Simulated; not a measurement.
Reactions of C₂H₄BFO (`BC=C(O)F`).

Computed with an electronic-structure code on PBE0-D4/def2-TZVP structures; ΔE is electronic, products minus reactants. CBS: MP2 limit from def2 TZ/QZ plus the TZ coupled-cluster correction, frozen cores. This one scheme is used for every species. Double bonds are as drawn, so ΔE can hold a change between cis and trans. DFT in def2-TZVPP. For Se outer-core shells are correlated without core-valence functions, which leaves a few kJ/mol of doubt a bond. Scalar relativity is left out up to krypton. One conformer a species, not always the lowest.

```csv
reaction,CCSD(T)/CBS(def2) (kcal/mol)
`B/C=C(/O)F` + NH₃ → `B/C=C(/N)F` + H₂O,-5.1
`B/C=C(/O)F` + H₂ → `B/C=C/O` + H–F,-19.9
`B/C=C(/O)F` → `O/C=C/BF`,?
`B/C=C(/O)F` + `C[SiH3]` → `BC[SiH3]` + `C=C(O)F`,8.1
`B/C=C(/O)F` + `CCCS` → `BCS` + `CC/C=C(/O)F`,?
`B/C=C(/O)F` + `CC[SeH]` → `B[Se]CC` + `C=C(O)F`,-11.9
```

**Question.** Fill in the missing values. (Best estimate.)

**Answer.** The program gave: `B/C=C(/O)F` → `O/C=C/BF`: -48.3 kcal/mol; `B/C=C(/O)F` + `CCCS` → `BCS` + `CC/C=C(/O)F`: +13.2 kcal/mol.

Largest T1 diagnostic: 0.014, for `O/C=C/BF`.

Wall times of runs on species here (2 to 13 atoms): PBE0-D4/def2-TZVPP single point (16 runs), 0.05 to 11 s each; PBE0-D4/def2-TZVP vibrational analysis (12 runs), 0.15 s to 5.3 min each. They ran on 2 to 4 threads of various AMD EPYC, Arm Neoverse and Intel Xeon processors (where recorded). Some hosts were shared, so the times are rough. The program was a development build.
